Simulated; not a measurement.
Q: All-electron atom: Bh XV in [Rn] 5f7. Calculated with a radial shooting solver on a logarithmic mesh with Libxc functionals: Dirac Kohn-Sham, PBEsol, spin-unpolarised, spherical densities, finite nucleus; open shells are shared between the two j in proportion to 2j + 1; Fermi nuclear charge, rms radius 5.97 fm (estimated from 0.836 A^(1/3) + 0.57 fm). Some entries of the table are withheld. Estimate them.

| orbital | occ. | eigenvalue (hartree) | <r^2> (bohr^2) |
|---|---|---|---|
| 1s1/2 | 2 | -6228.405 | 0.0001653 |
| 2s1/2 | 2 | -1246.371 | (1) |
| 2p1/2 | 2 | -1211.892 | 0.001555 |
| 2p3/2 | 4 | -903.7579 | 0.002705 |
| 3s1/2 | 2 | -337.3405 | 0.01552 |
| 3p1/2 | 2 | -320.7542 | 0.01364 |
| 3p3/2 | 4 | -247.0343 | 0.01962 |
| 3d3/2 | 4 | -220.9959 | 0.01443 |
| 3d5/2 | 6 | -207.6870 | 0.01597 |
| 4s1/2 | 2 | -101.2551 | 0.06999 |
| 4p1/2 | 2 | -93.28961 | 0.06828 |
| 4p3/2 | 4 | -72.63344 | 0.09279 |
| 4d3/2 | 4 | -60.16325 | 0.08882 |
| 4d5/2 | 6 | -56.66600 | 0.09596 |
| 4f5/2 | 6 | -40.27692 | 0.08355 |
| 4f7/2 | 8 | -39.26561 | 0.08672 |
| 5s1/2 | 2 | -32.60132 | 0.2726 |
| 5p1/2 | 2 | -29.12204 | (2) |
| 5p3/2 | 4 | -23.27686 | (3) |
| 5d3/2 | 4 | (4) | 0.4285 |
| 5d5/2 | 6 | (5) | 0.4607 |
| 6s1/2 | 2 | -12.58510 | 1.018 |
| 6p1/2 | 2 | (6) | 1.122 |
| 5f5/2 | 3 | -11.14436 | 0.6010 |
| 5f7/2 | 4 | -10.94984 | 0.6210 |
| 6p3/2 | 4 | (7) | 1.455 |

A: 
(1) 2s1/2 <r^2> (bohr^2): 0.002368
(2) 5p1/2 <r^2> (bohr^2): 0.2844
(3) 5p3/2 <r^2> (bohr^2): 0.3795
(4) 5d3/2 eigenvalue (hartree): -18.13141
(5) 5d5/2 eigenvalue (hartree): -17.24693
(6) 6p1/2 eigenvalue (hartree): -11.24386
(7) 6p3/2 eigenvalue (hartree): -9.66741

Time and hardware: the run behind this took 0.22 s (wall time) on one thread (processor not recorded).
